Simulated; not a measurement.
Results of a calculation; reference values are marked as such.
Question: The mean radii <r> (bohr) of the occupied orbitals of an atom or ion are listed with their occupations. Level of theory: scalar-relativistic Kohn-Sham, LDA (Slater exchange, VWN5 correlation), spin-polarised, spherical densities, finite nucleus; Fermi nuclear charge, rms radius of each element as measured or else 0.836 A^(1/3) + 0.57 fm (a radial shooting solver on a logarithmic mesh with Libxc functionals).

| orbital | occ. | <r> |
|---|---|---|
| 1s up | 1 | 0.01201 |
| 1s down | 1 | 0.01201 |
| 2s up | 1 | 0.05035 |
| 2s down | 1 | 0.05035 |
| 2p up | 3 | 0.04812 |
| 2p down | 3 | 0.04812 |
| 3s up | 1 | 0.1302 |
| 3s down | 1 | 0.1302 |
| 3p up | 3 | 0.1363 |
| 3p down | 3 | 0.1363 |
| 3d up | 5 | 0.1246 |
| 3d down | 5 | 0.1246 |
| 4s up | 1 | 0.2787 |
| 4s down | 1 | 0.2787 |
| 4p up | 3 | 0.3036 |
| 4p down | 3 | 0.3035 |
| 4d up | 5 | 0.3128 |
| 4d down | 5 | 0.3127 |
| 4f up | 7 | 0.3008 |
| 4f down | 7 | 0.3005 |
| 5s up | 1 | 0.5493 |
| 5s down | 1 | 0.5487 |
| 5p up | 3 | 0.6089 |
| 5p down | 3 | 0.6085 |
| 5d up | 5 | 0.6661 |
| 5d down | 2 | 0.6663 |

Name the element and its charge. Open shells, if any, are filled with parallel spins first.

Answer: Z = 100, fermium, charge +25: Fm25+ in [Xe] 4f14 5d7. The 1s radius gives Z: for a bare nucleus <r> = (2 gamma + 1)/(2Z) with gamma = sqrt(1 - (Z/c)^2), 0.01184 bohr for Z = 100, and screening makes it slightly larger (0.01201 here). The occupations add up to 75, and the charge is Z minus that.

Run time: the calculation behind this took 0.25 s of wall time on one thread (processor not recorded).
